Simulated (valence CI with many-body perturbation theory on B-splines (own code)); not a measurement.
## Forbidden lines of Rg⁴⁶⁺

Method: relativistic CI+MBPT: five valence electrons over a frozen Dirac-Fock core [Kr] 4d10 4f14, radial functions for each j: 9 s, 9 p, 8 d, 6 f, 3 g, 1 h, with the one-electron correlation potential Σ1 (screened to all orders), the two-electron term Σ2, the three-electron term Σ3, Breit, model QED; selected single and double excitations, second order for the rest (own B-spline code, finite nucleus).

The last digits are not significant, and no measured levels were compared; by estimate large intervals hold to a few tenths of a per cent, small ones and those within an open d or f shell to about a per cent. The list stops below the first excitations out of the core. The start configuration was taken from a lighter ion of the sequence.

Lines 1 to 6 of 6 in falling wavelength, among levels below 2945600 cm⁻¹, chosen from the decays that carry over 1 % of a level's rate. Wavelengths and rates use the calculated energies. Electric multipoles are in the length gauge, E1 and E2 with the static RPA response of the core. S is in atomic units (e²a₀⁴ for E2 and M2, e²a₀⁶ for E3), for M1 in squared Bohr magnetons. Weak lines are less certain than strong ones. Lines between different terms over intervals too small for the method are left out, as are lines whose strength nearly cancels.

Levels are named by their leading jj configuration (3d3/2^4 stands for four electrons in 3d with j = 3/2), which in mixed levels can hold well under half, so a name can repeat and another be missing.

```tsv
λ vac (Å)	Upper	Lower	Type	A (s⁻¹)	S (a.u.)
50.25	(5s^2 5p1/2 5p3/2^2) J=3/2	(5s^2 5p1/2^2 5p3/2) J=3/2	M1	1.23e+08	2.32e+00
50.25	(5s^2 5p1/2 5p3/2^2) J=3/2	(5s^2 5p1/2^2 5p3/2) J=3/2	E2	1.40e+07	1.60e-02
49.39	(5s^2 5p1/2 5p3/2^2) J=5/2	(5s^2 5p1/2^2 5p3/2) J=3/2	E2	5.09e+07	8.02e-02
49.39	(5s^2 5p1/2 5p3/2^2) J=5/2	(5s^2 5p1/2^2 5p3/2) J=3/2	M1	2.08e+07	5.58e-01
48.23	(5s^2 5p1/2 5p3/2^2) J=1/2	(5s^2 5p1/2^2 5p3/2) J=3/2	M1	6.70e+07	5.58e-01
48.23	(5s^2 5p1/2 5p3/2^2) J=1/2	(5s^2 5p1/2^2 5p3/2) J=3/2	E2	4.00e+07	1.86e-02
```

Time and hardware: the run behind this took 2 min (wall time) on one thread of Arm Neoverse V1. The host was shared with other jobs, which can slow a run.
